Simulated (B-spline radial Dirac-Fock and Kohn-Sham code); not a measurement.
Elastic and transport cross sections of dubnium for positrons

Method: relativistic (Dirac) partial waves in the static field of the Dirac-Fock atom, without polarisation or absorption potentials. Computed with a radial finite-basis atomic code. Below a few hundred eV the neglected polarisation potential matters, most of all at small angles. σ_tr1 and σ_tr2 weight the cross section with 1 − P₁ and 1 − P₂ of cos θ; "backward" is the share scattered beyond 90°.

```
energy (eV)  σ (a₀²)  σ_tr1 (a₀²)  σ_tr2 (a₀²)  σ/σ_tr1  backward (%)
        190     21.1         3.59         6.13     5.88           4.9
        763     12.4         1.31         2.34     9.44           2.8
        998        ?            ?            ?        ?             ?
       1270     10.0        0.870         1.59     11.5           2.2
       2450     7.49        0.484        0.928     15.5           1.4
       3500     6.37        0.341        0.672     18.7           1.1
       3880     6.07        0.307        0.610     19.7           1.0
       4110     5.91        0.290        0.577     20.4           1.0
       6810     4.64        0.169        0.348     27.3          0.69
       7630     4.38        0.150        0.309     29.3          0.64
      12500     3.41       0.0850        0.181     40.1          0.42
      13300     3.30       0.0789        0.169     41.8          0.40
      20600     2.60       0.0460        0.101     56.6          0.27
      28500     2.17       0.0302       0.0681     71.9          0.19
      38400     1.84       0.0203       0.0466     90.6          0.14
      42800     1.73       0.0175       0.0405     98.8          0.13
```

Q: Fill in the row for 998 eV.

A: σ = 11.1 a₀², σ_tr1 = 1.06 a₀², σ_tr2 = 1.92 a₀², σ/σ_tr1 = 10.4, backward 2.5 %. The ratio σ/σ_tr1 is roughly the number of elastic collisions that randomise the direction.
